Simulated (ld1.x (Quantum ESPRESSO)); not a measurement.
**Pseudopotential generation for In (Z = 49): ultrasoft, LDA (PZ), scalar-relativistic.**

ld1.x (Quantum ESPRESSO) 7.5 was run on this input:

```
&input
   title='In', zed=49., rel=1, dft='PZ', iswitch=3,
   config='[Kr] 4d10 4f-2 5s2 5p0.5',
   nld=4, rlderiv=3.15, eminld=-4.0, emaxld=5.0, deld=0.02
 /
 &inputp
   pseudotype=3, tm=.true., lloc=-2, rcloc=2.20,
   nlcc=.false.,
   which_augfun='PSQ', rmatch_augfun=1.30,
   file_pseudopw='In.UPF', file_wfcaegen='ae.wfc', file_wfcncgen='nc.wfc', file_beta='beta', file_chi='chi', file_wfcusgen='us.wfc'
 /
7
5S  1  0   2.00   0.00  1.40  1.90  0.0
5S  1  0   0.00   3.55  1.40  1.90  0.0
5P  2  1   0.50   0.00  2.65  2.90  0.0
5P  2  1   0.00   3.85  2.65  2.90  0.0
4D  3  2  10.00   0.00  1.55  1.85  0.0
4D  3  2   0.00   0.05  1.55  1.85  0.0
4F  4  3  -2.00  -0.15  2.00  2.70  0.0
 &test
   configts(1)='4d10 5s2 5p0.5'
 /
```

Command:

```bash
ld1.x < In.in > In.out
```

The program printed (shortened: banner, matrices, multipoles, cross overlaps and the repeated all-electron block are left out):

```
[... start of the log left out ...]
     s(2P/2P) =  1.000000  <r> =   0.1122  <r2> =    0.0154  r(max) =   0.0870
     s(3S/3S) =  1.000000  <r> =   0.3492  <r2> =    0.1395  r(max) =   0.3153
     s(3P/3P) =  1.000000  <r> =   0.3476  <r2> =    0.1402  r(max) =   0.3075
     s(4S/4S) =  1.000000  <r> =   0.8476  <r2> =    0.8141  r(max) =   0.7658
     s(4P/4P) =  1.000000  <r> =   0.9216  <r2> =    0.9730  r(max) =   0.8152
     s(3D/3D) =  1.000000  <r> =   0.3246  <r2> =    0.1252  r(max) =   0.2581
     s(4D/4D) =  1.000000  <r> =   1.1834  <r2> =    1.6840  r(max) =   0.9354
     s(5S/5S) =  1.000000  <r> =   2.5312  <r2> =    7.3160  r(max) =   2.1344
     s(5P/5P) =  1.000000  <r> =   3.3600  <r2> =   13.0837  r(max) =   2.7066

     ------------------------ End of All-electron run ------------------------

     --------------------- Generating US pseudopotential ---------------------

      Generating local potential from pseudized AE potential:
      Matching radius rcloc =   2.2000
      Enforcing V''(0)=0 (lloc=-2)

      Local pseudo, rcloc= 2.188 Estimated cut-off energy=     6.70 Ry
      Wfc-us  5S rcutus= 1.884  Estimated cut-off energy=    11.88 Ry
      Wfc-us  5S rcutus= 1.884  Estimated cut-off energy=    18.81 Ry
      Wfc-us  5P rcutus= 2.881  Estimated cut-off energy=     9.11 Ry
      Wfc-us  5P rcutus= 2.881  Estimated cut-off energy=     8.50 Ry
      Wfc-us  4D rcutus= 1.837  Estimated cut-off energy=    35.34 Ry
      Wfc-us  4D rcutus= 1.837  Estimated cut-off energy=    60.08 Ry
      Wfc-us  4F rcutus= 2.673  Estimated cut-off energy=    19.57 Ry

     Q pseudized with Bessel functions
     Expected ecutrho=     471.9967 due to l1=  0   l2=  3

 %%%%%%%%%%%%%%%%%%%%%%%%%%%%%%%%%%%%%%%%%%%%%%%%%%%%%%%%%%%%%%%%%%%%%%%%%%%%%%
     Error in routine chargeps (1):
     negative rho
 %%%%%%%%%%%%%%%%%%%%%%%%%%%%%%%%%%%%%%%%%%%%%%%%%%%%%%%%%%%%%%%%%%%%%%%%%%%%%%

     stopping ...
```

The run stopped because the spherical valence density built from the smooth waves and the augmentation charge turned negative at some radius.

The run took about 0.56 s on one core of a shared server CPU.
